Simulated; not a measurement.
Results of a calculation; reference values are marked as such.
All-electron atom: Cu II in [Ar] 3d10. Code: a radial shooting solver on a logarithmic mesh with Libxc functionals. Model: non-relativistic Kohn-Sham, PW91, spin-polarised, spherical densities, point nucleus.

Local quantities along the radius. ELF = 1/(1 + alpha^2) is the electron localisation function; alpha = (tau - tau_W)/tau_unif compares the Pauli kinetic energy density with that of the uniform gas (summed over spins); s = |grad rho|/(2 (3 pi^2)^(1/3) rho^(4/3)) is the reduced gradient; -r V(r) is the screened charge that the Kohn-Sham potential of spin up presents (atomic units); r v_xc is r times the local exchange-correlation potential of spin up (hartree bohr).

| r (bohr) | ELF | alpha | s | -r V(r) | r v_xc |
|---|---|---|---|---|---|
| 0.003415 | 1.000 | 0.01730 | 0.3924 | 28.66 | -0.1183 |
| 0.004483 | 1.000 | 0.01880 | 0.4005 | 28.54 | -0.1415 |
| 0.005884 | 1.000 | 0.02099 | 0.4112 | 28.38 | -0.1704 |
| 0.007662 | 0.999 | 0.02413 | 0.4251 | 28.18 | -0.2047 |
| 0.01006 | 0.999 | 0.02915 | 0.4445 | 27.91 | -0.2471 |
| 0.0132 | 0.999 | 0.03738 | 0.4708 | 27.57 | -0.2963 |
| 0.01733 | 0.997 | 0.05182 | 0.5069 | 27.12 | -0.3509 |
| 0.02274 | 0.994 | 0.07948 | 0.5563 | 26.56 | -0.4078 |
| 0.02985 | 0.981 | 0.1382 | 0.6224 | 25.85 | -0.4611 |
| 0.03918 | 0.929 | 0.2766 | 0.7030 | 24.98 | -0.5036 |
| 0.05143 | 0.725 | 0.6166 | 0.7676 | 23.92 | -0.5299 |
| 0.06751 | 0.385 | 1.264 | 0.7124 | 22.65 | -0.5437 |
| 0.08861 | 0.290 | 1.563 | 0.4650 | 21.16 | -0.5703 |
| 0.1163 | 0.499 | 1.001 | 0.2955 | 19.50 | -0.6863 |
| 0.1514 | 0.749 | 0.5795 | 0.3466 | 17.70 | -0.8175 |
| 0.1988 | 0.803 | 0.4958 | 0.5130 | 15.65 | -0.8783 |
| 0.2609 | 0.572 | 0.8642 | 0.7012 | 13.47 | -0.8457 |
| 0.3425 | 0.214 | 1.917 | 0.5729 | 11.17 | -0.7729 |
| 0.4496 | 0.380 | 1.278 | 0.2228 | 8.955 | -0.9054 |
| 0.5901 | 0.717 | 0.6286 | 0.2987 | 6.799 | -1.089 |
| 0.7745 | 0.764 | 0.5565 | 0.4962 | 4.870 | -1.129 |
| 1.017 | 0.631 | 0.7654 | 0.7326 | 3.433 | -1.039 |
| 1.334 | 0.358 | 1.338 | 1.011 | 2.512 | -0.8841 |
| 1.752 | 0.150 | 2.378 | 1.342 | 1.974 | -0.7275 |
| 2.281 | 0.061 | 3.933 | 1.866 | 1.664 | -0.5815 |
| 2.994 | 0.019 | 7.272 | 2.987 | 1.453 | -0.4329 |
| 3.929 | 0.003 | 16.95 | 5.531 | 1.460 | -0.4570 |
| 5.158 | 0.000 | 57.93 | 13.59 | 1.226 | -0.2252 |
| 6.77 | 0.000 | 347.0 | 42.77 | 1.010 | -0.009928 |

On this mesh the ELF has minima near r = 0.089, 0.34 bohr, which separate the shells, and maxima near 0.20 (0.80), 0.68 (0.77).

Self-consistent cycle (total energy in hartree, residual of the potential): 1: -1636.324617, 5e+00; 2: -1639.586388, 2e+00; 3: -1640.257891, 9e-01; 4: -1639.883921, 1e+00; 5: -1640.303526, 6e-01; 6: -1640.400147, 3e-02; 7: -1640.399266, 7e-02; 8: -1640.400547, 2e-03; 9: -1640.400547, 2e-03; 10: -1640.400548, 2e-04; 11: -1640.400548, 1e-04; 12: -1640.400548, 6e-06; 13: -1640.400548, 5e-06; 14: -1640.400548, 8e-07; 15: -1640.400548, 1e-08; 16: -1640.400548, 2e-09.

Timing: the run behind this took 0.2 s (wall time) on one thread (processor not recorded).
